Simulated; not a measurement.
Reactions of `N#[C][SnH]([F])[F]`.

Calculated with an electronic-structure code (gas phase, PBE0-D4/def2-TZVP geometries, no zero-point term in ΔE). CCSD(T)/CBS adds triple-zeta CCSD(T) − MP2 to the extrapolated MP2 energy (def2 sets, frozen cores). This one scheme is used for every species. Functionals use def2-TZVPP. Elements past krypton have def2 core potentials. For I, In, Sn outer-core shells are correlated without core-valence functions, which leaves a few kJ/mol of doubt a bond. Each species was taken in one conformer, which may not be the lowest.

```csv
reaction,CCSD(T)/CBS(def2) (kcal/mol)
`N#[C][SnH]([F])[F]` + H₂ → `N#[C][SnH2][F]` + H–F,6.3
`N#[C][SnH]([F])[F]` + `OC(O)O` → `N#COC(O)O` + `[F][SnH2][F]`,23.7
`N#[C][SnH]([F])[F]` + `C[SiH](F)F` → `[F][SnH]([F])[F]` + `C[SiH](F)C#N`,17.1
`N#[C][SnH]([F])[F]` + CH₃SH → `C[S][SnH]([F])[F]` + `C#N`,-15.0
`N#[C][SnH]([F])[F]` + silanol → `[F][SnH]([F])[O][SiH3]` + `C#N`,-9.6
`N#[C][SnH]([F])[F]` + `C=CCO[SiH3]` → `[F][SnH]([F])[O][SiH3]` + `C=CCC#N`,?
`N#[C][SnH]([F])[F]` + HI → `[F][SnH]([F])[I]` + `C#N`,-25.1
`N#[C][SnH]([F])[F]` + `N=C=O` → `O=C=[N][SnH]([F])[F]` + `C#N`,-9.6
`N#[C][SnH]([F])[F]` + `[OH][InH][F]` → `N#C[O][InH][F]` + `[F][SnH2][F]`,?
`N#[C][SnH]([F])[F]` + H₂O → `[OH][SnH]([F])[F]` + `C#N`,?
```

Fill in the missing values. (Estimate.)

The program gave: `N#[C][SnH]([F])[F]` + `C=CCO[SiH3]` → `[F][SnH]([F])[O][SiH3]` + `C=CCC#N`: -28.3 kcal/mol; `N#[C][SnH]([F])[F]` + `[OH][InH][F]` → `N#C[O][InH][F]` + `[F][SnH2][F]`: +15.4 kcal/mol; `N#[C][SnH]([F])[F]` + H₂O → `[OH][SnH]([F])[F]` + `C#N`: -5.1 kcal/mol.

Largest T1 diagnostic: 0.018, for `N=C=O`.

Wall times of runs on species here (2 to 13 atoms): PBE0-D4/def2-TZVPP single point (25 runs), 0.05 to 4.4 s each on 2 to 4 threads; PBE0-D4/def2-TZVP vibrational analysis (23 runs), 0.15 s to 3.3 min each on 2 to 4 threads, plus one NVIDIA H100 GPU for 2 of the runs. They ran on various AMD EPYC, Arm Neoverse and Intel Xeon processors (where recorded). Some hosts and some GPUs were shared, so the times are rough. The program was a development build.
